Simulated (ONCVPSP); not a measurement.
## uranium (U), ONCV: configuration errors across variants

ONCVPSP 4.0.1 input, shortened (lines: element, Z, core and valence counts, functional; n l f; lmax; l rc ep ncon nbas qcut; lloc lpopt rc5 dvloc0; l nproj debl; icmod fcfact rcfact), LDA (Perdew-Wang 92), non-relativistic:

```
  U 92.00   12    6  -001012      upf
    1    0    2.00
    2    0    2.00
    2    1    6.00
    3    0    2.00
    3    1    6.00
    3    2   10.00
    4    0    2.00
    4    1    6.00
    4    2   10.00
    4    3   14.00
    5    0    2.00
    5    1    6.00
    5    2   10.00
    5    3    3.00
    6    0    2.00
    6    1    6.00
    6    2    1.00
    7    0    2.00
    3
    0    3.20    0.00    4    7    4.60
    1    2.45    0.00    5    9    5.30
    2    1.35    0.00    5    9   13.50
    3    1.65    0.00    4    9    9.70
    4    4    1.25    0.00
    0    2    1.40
    1    2    3.00
    2    2    3.50
    3    2    1.10
    0    0.00    0.00
```

All-electron excitation energies from the reference (eV): (1) 5d10 5f3 6s2 6p6 6d1 7s1 5.792; (2) 5d10 5f3 6s2 6p6 6d1 7s0 16.300; (3) 5d10 5f3 6s2 6p6 6d0 7s0 35.582; (4) 5d10 5f3 6s2 6p6 6d2 7s0 4.977.

A true bound ghost makes a file unfit for plane-wave use even where its test errors are small: the radial tests pick states by their node count and pass the ghost by.

Errors AE − PS in meV (a dash: test not solved or not reliable):

| change | (1) | (2) | (3) | (4) | bound ghosts | GHOST(+) flags above zero |
| --- | --- | --- | --- | --- | --- | --- |
| base | -0.3 | -2.2 | -2.2 | -3.1 | s | p |
| local potential polynomial inside 1.25 bohr (lpopt 4, dvloc0 -2.5 Ha) | -0.3 | -2.1 | -2.1 | -3.1 | s | p |
| local potential polynomial inside 1.25 bohr (lpopt 4, dvloc0 -1 Ha) | -0.3 | -2.2 | -2.2 | -3.1 | s | p |
| local potential polynomial inside 1.25 bohr (lpopt 4, dvloc0 1.5 Ha) | -0.3 | -2.3 | -2.6 | -3.2 | s | p |
| local potential polynomial inside 1.25 bohr (lpopt 4, dvloc0 2.5 Ha) | -1.0 | -5.6 | -8.8 | -6.0 | s | p |
| local potential polynomial inside 1.25 bohr (lpopt 4, dvloc0 5 Ha) | +0.3 | -2.0 | – | -3.0 | s | p |
| local potential polynomial inside 1.25 bohr (lpopt 4, dvloc0 6.5 Ha) | -0.2 | -2.1 | -1.9 | -3.0 | none | s, p |
| local potential polynomial inside 1.25 bohr (lpopt 4, dvloc0 8 Ha) | -0.2 | -2.1 | -1.9 | -3.1 | none | s, p |
| local potential polynomial inside 1.25 bohr (lpopt 4, dvloc0 9.5 Ha) | -0.2 | -2.1 | -2.0 | -3.1 | none | s |

Q: Give the same row for: local potential polynomial inside 1.25 bohr (lpopt 4, dvloc0 4.5 Ha).

A: -0.4, -2.0, -1.7, -3.0; bound ghosts: s; GHOST(+) flags above zero: p.

Cost: 10 timed runs behind this needed 4.8 to 5.8 s of wall time each (median 5.3 s), on one thread (processor not recorded).
